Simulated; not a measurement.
Reactions of CH$_{5}$B$_{2}$F, SMILES `CBBF`.

Program: an electronic-structure code. Geometries: PBE0-D4/def2-TZVP. ΔE: electronic, gas phase. CCSD(T)/CBS is the MP2 limit (def2-TZVPP, def2-QZVPP) plus CCSD(T) − MP2 in def2-TZVPP, frozen cores. This one scheme is used for every species. Functionals use def2-TZVPP. For Se outer-core shells are correlated without core-valence functions, which leaves a few kJ/mol of doubt a bond. Scalar relativity is left out up to krypton. Each species was taken in one conformer, which may not be the lowest.

```tsv
reaction	ωB97M-V (kJ/mol)	CCSD(T)/CBS(def2) (kJ/mol)
`CBBF` + `CCO` → `CBOCC` + `BF`	-182	-180
`CBBF` + `C[CH2][AlH2]` → `FBC[CH2][AlH2]` + `BC`	-33	-32
`CBBF` + `NC=[Se]` → `CBNC=[Se]` + `BF`	-142	-148
`CBBF` + `O[SiH3]` → `FBO[SiH3]` + `BC`	-179	-176
`CBBF` + CH₄ → `CBBC` + H–F	133	128
```

Largest T1 diagnostic: 0.017, for `CBNC=[Se]`.

Wall times of runs on species here: PBE0-D4/def2-TZVP vibrational analysis (13 runs), 1.2 s to 7.5 min each. They ran on 2 to 4 threads of various AMD EPYC and Arm Neoverse processors (where recorded). Some shared hosts; development build.
